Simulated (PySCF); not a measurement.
Choosing a molecule for a target property.

All species are isolated and taken at one optimised geometry (atoms past krypton carry core potentials, spin–orbit coupling is left out). Electronic properties by PySCF.

Dipoles, sizes and rotational constants follow the conformer. The torsions of the flexible species, by atom-mapped SMILES:
- `[CH2:1]=[CH:2][CH2:3][As:4]([CH3:5])[CH3:6]`: C1–C2–C3–As4 -102°, C2–C3–As4–C5 -164°
- `[NH2:1][CH2:2][c:3]1[cH:4][cH:5][cH:6][c:7]([F:8])[cH:9]1`: N1–C2–C3–C4 -89°, H–N1–C2–C3 -58°, H–N1–C2–C3 58°
- `[CH3:1][NH:2][c:3]1[cH:4][cH:5][c:6]([F:7])[cH:8][cH:9]1`: C1–N2–C3–C4 -12°
- `[NH2:1][CH2:2][c:3]1[cH:4][cH:5][cH:6][cH:7][c:8]1[F:9]`: N1–C2–C3–C4 -1°, H–N1–C2–C3 -59°, H–N1–C2–C3 60°
- `[F:1][C:2]([F:3])([F:4])[C:5]([Cl:6])([Cl:7])[Cl:8]`: F1–C2–C5–Cl6 -60°
- `[SiH3:1][O:2][GeH2:3][Br:4]`: Si1–O2–Ge3–Br4 -35°

Question: Wanted: dipole moment between 1.3 D and 2 D (CAM-B3LYP/def2-SVPD) and electronic spatial extent ⟨r²⟩ about the centre of nuclear charge above 1100 bohr² (CAM-B3LYP/def2-SVPD), at PBE0-D3(BJ)/def2-SVP geometries. Which candidate meets both?
A. `CNc1ccc(F)cc1`
B. `FC(F)(F)C(Cl)(Cl)Cl`
C. `Br[Si](Br)(Br)Br`
D. `NCc1cccc(F)c1`
E. `NCc1ccccc1F`
F. `C=CC[As](C)C`

Answer: D. Computed values:
```csv
species,dipole moment,electronic spatial extent ⟨r²⟩ about the centre of nuclear charge
Br[Si](Br)(Br)Br,0.00 D,2615 bohr²
FC(F)(F)C(Cl)(Cl)Cl,0.65 D,1253 bohr²
C=CC[As](C)C,1.15 D,1056 bohr²
NCc1cccc(F)c1,1.43 D,1294 bohr²
NCc1ccccc1F,2.16 D,1208 bohr²
CNc1ccc(F)cc1,3.42 D,1366 bohr²
```

Question: Wanted: lowest triplet excitation (Tamm–Dancoff) between 5 eV and 5.6 eV (TDA CAM-B3LYP/def2-SVPD) and vertical ionisation energy above 10.8 eV (ΔSCF CAM-B3LYP/def2-SVPD), at PBE0-D3(BJ)/def2-SVP geometries. Which candidate meets both?
A. `[SiH3][O][GeH2][Br]`
B. `C=CC[As](C)C`
C. `Br[Si](Br)(Br)Br`
D. `NCc1cccc(F)c1`

Answer: C. Computed values:
```csv
species,lowest triplet excitation (Tamm–Dancoff),vertical ionisation energy
NCc1cccc(F)c1,4.04 eV,9.02 eV
C=CC[As](C)C,4.15 eV,8.50 eV
Br[Si](Br)(Br)Br,5.40 eV,10.85 eV
[SiH3][O][GeH2][Br],5.90 eV,10.70 eV
```

Question: Wanted: static isotropic polarisability between 74 au and 86 au (CAM-B3LYP/def2-SVPD) and HOMO–LUMO gap above 9.5 eV (CAM-B3LYP/def2-SVPD), at PBE0-D3(BJ)/def2-SVP geometries. Which candidate meets both?
A. `FC(F)(F)C(Cl)(Cl)Cl`
B. `C=CC[As](C)C`
C. `Br[Si](Br)(Br)Br`
D. `CNC1=CC=C(F)C=C1`
E. `[CH2]=[Nb]([S]C)([S]C)[S]C`
F. `[SiH3][O][GeH2][Br]`

Answer: F. Computed values:
```csv
species,static isotropic polarisability,HOMO–LUMO gap
FC(F)(F)C(Cl)(Cl)Cl,67.8 au,10.59 eV
[SiH3][O][GeH2][Br],80.8 au,9.94 eV
CNC1=CC=C(F)C=C1,91.9 au,7.58 eV
C=CC[As](C)C,97.2 au,8.79 eV
Br[Si](Br)(Br)Br,108.0 au,9.06 eV
[CH2]=[Nb]([S]C)([S]C)[S]C,165.8 au,6.98 eV
```

Run times: 8 timed runs behind this (TDDFT CAM-B3LYP/def2-SVPD; inputs of 5 to 19 atoms) took 67 s to 7.7 min of wall time each (median 3.1 min), on one thread of Arm Neoverse V1 or Intel Xeon at 2.5 GHz (where recorded). Some hosts were shared with other jobs, which can slow a run.
